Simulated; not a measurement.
`C[Si](F)([SiH3])Cl` + `FC1(F)C=C1` → `F[Si](F)([SiH3])Cl` + `CC1(F)C=C1`  (formal exchange of groups at the Si–C bond)

Computed with an electronic-structure code on PBE0-D4/def2-TZVP structures; ΔE is electronic, products minus reactants. CCSD(T)/CBS is the MP2 limit (def2-TZVPP, def2-QZVPP) plus CCSD(T) − MP2 in def2-TZVPP, frozen cores. Functionals use def2-TZVPP. B3LYP here is the variant with VWN-RPA as its local correlation; programs differ in this.

| level | ΔE (kJ/mol) | difference from CCSD(T)/CBS |
| --- | --- | --- |
| r2SCAN-D4 | -157.3 | 12.9 |
| PBE0-D4 | -151.4 | 18.8 |
| B3LYP-D4 | -160.5 | 9.7 |
| ωB97M-V | -158.9 | 11.3 |
| PBE-QIDH | -161.8 | 8.4 |
| LC-ωPBE | -155.1 | 15.1 |
| HF/def2-SVP | -142.9 | 27.3 |
| CCSD/def2-SVP | -148.0 | 22.2 |
| CCSD/def2-TZVPP | -167.0 | 3.2 |
| CCSD(T)/def2-TZVPP | -165.9 | 4.3 |
| CCSD(T)/CBS | -170.2 | 0 |

What do rigid-rotor, harmonic-oscillator terms from PBE0-D4/def2-TZVP frequencies (298.15 K, 1 bar) make of the CCSD(T)/CBS value? (An estimate is asked.)

Computed: ΔZPE = +4.4 kJ/mol, ΔH = -166.4 kJ/mol, ΔS = 1 J/(mol·K), ΔG = -166.7 kJ/mol.

Largest T1 diagnostic among the species: 0.012.

Leaving LDA and LC-ωPBE aside and taking each functional with its dispersion term where it has one, the values, not all of them listed here, spread over 18.8 kJ/mol, from B2PLYP to PBE-D4. From BLYP to BHLYP (50 % exact exchange), in def2-TZVPP and without D4, ΔE moves by −6.9 kJ/mol. At CCSD(T), def2-SVP lies +23.0 kJ/mol from the extrapolated value and def2-TZVPP +4.3 kJ/mol.

CCSD(T)/CBS has its own doubt, a few kJ/mol and more with outer-core shells, so smaller differences from it don't rank the levels.

Wall-clock times of runs on species here (7 to 11 atoms): LC-wPBE/def2-TZVPP single point (4 runs), 1.9 to 3.8 s each; B3LYP-D4/def2-TZVPP single point (4 runs), 2.6 to 7.5 s each; wB97M-V/def2-TZVPP single point (4 runs), 7.5 to 17 s each; PBE0-D4/def2-TZVP vibrational analysis (4 runs), 73 s to 3.4 min each. They ran on 2 to 4 threads of various Arm Neoverse and Intel Xeon processors. The hosts were shared with other jobs. The program was a development build.
